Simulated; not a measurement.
CH₈Ge₂O₂ (`[OH][GeH2][CH2][GeH2][OH]`) at its PBE0-D4/def2-TZVP geometry, where that method's forces vanish. Charge 0, multiplicity 1.

```xyz
13

O    -1.3653    1.2667    0.2761
Ge   -1.2287   -0.0199   -0.9766
C     0.6291   -0.5545   -0.8655
Ge    1.3064   -0.5177    0.9764
O     1.1891    1.1414    1.5922
H    -2.2579    1.5879    0.4148
H    -1.6341    0.5870   -2.3353
H    -2.1949   -1.1613   -0.5982
H     1.2394    0.1186   -1.4711
H     0.7331   -1.5639   -1.2728
H     0.4752   -1.4910    1.8426
H     2.7990   -0.8776    1.0359
H     0.3096    1.4843    1.3816
```

Task: What forces (eV/Å) does ωB97M-V/def2-TZVPP give on these atoms? (An estimate is asked.)

Result: The calculation gave: 
```
O1  -0.059  0.038  0.043
Ge2 -0.061 -0.107 -0.146
C3   0.031 -0.001 -0.030
Ge4  0.069 -0.185  0.000
O5  -0.094  0.078 -0.008
H6   0.038  0.007  0.014
H7   0.034 -0.050  0.111
H8   0.074  0.087 -0.024
H9  -0.043 -0.052  0.044
H10 -0.003  0.073  0.027
H11  0.051  0.075 -0.061
H12 -0.119  0.028 -0.005
H13  0.082  0.010  0.035
```

Wall-clock times of runs on this molecule (13 atoms): wB97M-V/def2-TZVPP single point, 14 s; PBE0-D4/def2-TZVPP single point, 14 s; PBE0-D4/def2-TZVP relaxation, 41 s. They ran on one NVIDIA H100 GPU, with 2 threads of AMD EPYC 7R13. The hosts and some GPUs were shared, so the times are rough. The program was a development build.
